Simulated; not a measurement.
Results of a calculation; reference values are marked as such.
Q: Ionisation of the astatine ion At+, [Hg] 6p4, to At2+, [Hg] 6p3, under several functionals. Dirac Kohn-Sham, spin-unpolarised, spherical densities, finite nucleus; open shells fill j = l - 1/2 first; a radial shooting solver on a logarithmic mesh with Libxc functionals. Known Delta-SCF values: exchange-only LDA 16.418 eV. What does XLYP give, and what is its highest occupied eigenvalue?

A: 17.318 eV by Delta-SCF; the 6p3/2 eigenvalue is -13.188 eV. NIST: 17.88 eV (semi-empirical).

Beside tabulated values, note that spin-unpolarised runs miss the spin-polarisation part of the exchange energy of open shells.

Run times: 18 timed runs behind this needed 0.15 to 0.18 s of wall time each (median 0.16 s), on one thread (processor not recorded).
